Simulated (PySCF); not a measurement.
AlBr3, SMILES [Br][Al]([Br])[Br]. Heavy atoms are numbered as in [Al:1]([Br:2])([Br:3])[Br:4].

Geometry: B3LYP-D3(BJ)/def2-SVP. The isomer is the one that the SMILES or the coordinates give; other isomers of the formula were not compared.

These are ωB97X/def2-TZVP (PySCF) values and carry that method's errors.

Atomic charges (e), one atom of each kind:

```
atom  meta-Löwdin  Löwdin    IAO
----  -----------  ------  -----
Al1          0.81   -0.96   0.81
Br2         -0.27    0.32  -0.27
```
